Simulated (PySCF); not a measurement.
NICS in isomers of C5H8N2S.

NICS is the negative of the GIAO shielding at a point without a nucleus: at the ring centre (0) and 1 Å above and below it (1); zz is the component along the ring normal. Level: GIAO PBE0/pcSseg-1 (PySCF, non-relativistic, gas phase) on the GFN2-xTB geometries, one conformer each. Atom numbers follow the mapped SMILES.

Problem. Order these rings by mean NICS(1)zz, lowest (most negative) first (ppm).
A. ring C4–C5–N6–S7–N8 in `[CH3:1][CH:2]([CH3:3])[c:4]1[cH:5][n:6][s:7][n:8]1`
B. ring C3–N4–S5–N6–C7 in `[CH3:1][CH2:2][c:3]1[n:4][s:5][n:6][c:7]1[CH3:8]`
C. ring C3–N4–N5–C6–S8 in `[CH3:1][CH2:2][c:3]1[n:4][n:5][c:6]([CH3:7])[s:8]1`

Solution. A (-33.0), B (-31.1), C (-24.1).

```tsv
SMILES	ring	NICS(0)	NICS(1)	NICS(1)zz	HOMA	rms pucker (Å)	ring atoms with four or more neighbours
CC(C)c1cnsn1	5-membered ring with 2 N and S; formal bonds all aromatic	-13.9	-13.1	-33.0	–	0.00	0
CCc1nsnc1C	5-membered ring with 2 N and S; formal bonds all aromatic	-13.0	-12.6	-31.1	–	0.00	0
CCc1nnc(C)s1	5-membered ring with 2 N and S; formal bonds all aromatic	-11.0	-11.2	-24.1	0.63	0.00	0
```

NICS(0) gives the same order. The isotropic NICS(1) gives the same order. HOMA uses Krygowski's 1993 parameters; it is left out where a ring has a four-coordinate atom, a triple bond, no multiple bond or a kind of bond without parameters. NICS(1) and NICS(1)zz are means over the two faces.

Timing: 3 timed runs behind this (PBE0/pcSseg-1 NMR shielding; inputs of 16 atoms) took 20 to 39 s of wall time each, on one thread of AMD EPYC 9R14 or Intel Xeon Platinum 8259CL (where recorded). Some hosts were shared with other jobs, which can slow a run.
